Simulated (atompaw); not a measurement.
# actinium (Ac) PAW (atompaw): all-electron and pseudo phase curves

Ac, PAW, made with atompaw 4.2.0.5 (PBE, scalar-relativistic). Core [Xe] 4f14 5d10, reference 5f0 6s2 6p6 6d1 7s0 7p0 (charge +2). Waves: 6s (bound): rc 2.05 bohr; 7s (bound, empty): rc 3.00 bohr; 6p (bound): rc 2.40 bohr; 7p (bound, empty): rc 3.00 bohr; 6d (bound): rc 3.00 bohr; 6d channel at -0.55 Ry: rc 3.00 bohr; 5f (bound, empty): rc 3.00 bohr; 5f channel at 0.75 Ry: rc 1.90 bohr. Local part: troulliermartins scheme with l = 4 at 0 Ry, radius 2.60 bohr. Core correction: smooth core density matched at 1.75 bohr. Augmentation charge: besselshape compensation charge, radius 2.55 bohr; PAW radius 3.00 bohr; waves and projectors: custom polynom2 7 10 vanderbiltortho.

The phase is arctan(r·u′/u) with u = r·R(r), unwrapped; energies in Ry, scanned from -6 to 5 Ry. A pole is an energy at which the radial function vanishes at the test radius. The pseudo phase is shifted by a multiple of π to meet the all-electron one at the reference energy, and phase errors are pseudo minus all-electron; the curves can meet again beyond the range given. Levels narrower than the energy grid can be missing from the lists of poles.

```json
{"channel": "s", "radius (bohr)": "3.01", "reference energy (Ry)": "-1.02", "poles, all-electron": "-3.79, 2.12", "poles, pseudo": "-3.79, -0.34, 2.79", "unbroken range about the reference energy with phases within 0.05 rad": "below -0.8", "phase error 1 Ry above the reference energy (rad)": "-2.470"}
{"channel": "p", "radius (bohr)": "3.01", "reference energy (Ry)": "-0.71", "poles, all-electron": "-2.04, 3.91", "poles, pseudo": "-2.04, 0.66", "unbroken range about the reference energy with phases within 0.05 rad": "below -0.1", "phase error 1 Ry above the reference energy (rad)": "-1.219"}
{"channel": "d", "radius (bohr)": "3.01", "reference energy (Ry)": "-0.98", "poles, all-electron": "0.22", "poles, pseudo": "0.22, 3.92", "unbroken range about the reference energy with phases within 0.05 rad": "below 2.0", "phase error 1 Ry above the reference energy (rad)": "-0.000"}
{"channel": "f", "radius (bohr)": "3.01", "reference energy (Ry)": "-0.89", "poles, all-electron": "-0.67, 3.39", "poles, pseudo": "-0.66, 4.20", "unbroken range about the reference energy with phases within 0.05 rad": "below 3.4", "phase error 1 Ry above the reference energy (rad)": "+0.004"}
```

Note: ghost state, extra bound levels that the all-electron valence spectrum of the same l lacks: s at -4.3 eV. A true bound ghost makes a file unfit for plane-wave use.

Phases in the s channel:

```
E (Ry)  all-electron  pseudo
 -6.00         1.398   1.393
 -5.76         1.391   1.386
 -5.52         1.382   1.377
 -5.28         1.372   1.366
 -5.04         1.359   1.353
 -4.80         1.341   1.334
 -4.56         1.312   1.303
 -4.32         1.248   1.237
 -4.08         0.893   0.868
 -3.84        -1.509  -1.510
 -3.60        -1.679  -1.684
 -3.36        -1.732  -1.738
 -3.12        -1.765  -1.772
 -2.88        -1.792  -1.800
 -2.64        -1.819  -1.828
 -2.40        -1.849  -1.859
 -2.16        -1.885  -1.895
 -1.92        -1.930  -1.940
 -1.68        -1.991  -2.001
 -1.44        -2.080  -2.087
 -1.20        -2.219  -2.222
 -0.96        -2.462  -2.463
 -0.72        -2.901  -2.965
 -0.48        -3.508  -3.948
 -0.24        -3.975  -5.356
  0.00        -4.236  -6.770
  0.24        -4.384  -7.240
  0.48        -4.477  -7.441
  0.72        -4.541  -7.555
  0.96        -4.587  -7.629
  1.20        -4.623  -7.682
  1.44        -4.652  -7.722
  1.68        -4.676  -7.754
  1.92        -4.697  -7.781
  2.16        -4.716  -7.804
  2.40        -4.733  -7.824
  2.64        -4.749  -7.843
  2.88        -4.766  -7.861
  3.12        -4.782  -7.878
  3.36        -4.799  -7.896
  3.60        -4.817  -7.914
  3.84        -4.837  -7.934
  4.08        -4.860  -7.957
  4.32        -4.887  -7.985
  4.56        -4.922  -8.021
  4.80        -4.967  -8.069
```

Time and hardware: the atompaw run behind this took 10 s (wall time) on one thread (processor not recorded).
